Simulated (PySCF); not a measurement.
Ionisation energy along the 9-electron series

Calculated with PySCF 2.14 and a two-component X2C-1e Hamiltonian (Gaussian nucleus, no Breit or QED terms), each ion in its own even-tempered basis scaled to its charge; GMP2 freezes nothing and drops the highest virtual spinors. Values in eV. NIST values: (m) measured, (s) semi-empirical, (t) theoretical.

| ion | configuration | GHF (spin-free) | GMP2 (spin-free) | GHF (screened spin-orbit) | GMP2 (screened spin-orbit) | NIST |
| --- | --- | --- | --- | --- | --- | --- |
| Cm⁸⁷⁺ | [He] 2s2 2p5 | 29466.8 | 29468.7 | 28223.4 | 28225.2 | 28180 ± 250 (t) |
| Cf⁸⁹⁺ | [He] 2s2 2p5 | 30885.2 | 30887.2 | 29523.4 | 29525.3 | 29500 ± 300 (t) |

**Question.** Fill in the row of Bk⁸⁸⁺.

**Answer.** configuration: [He] 2s2 2p5; GHF (spin-free): 30171.0; GMP2 (spin-free): 30172.9; GHF (screened spin-orbit): 28869.5; GMP2 (screened spin-orbit): 28871.3; NIST: 28800 ± 300 (t).
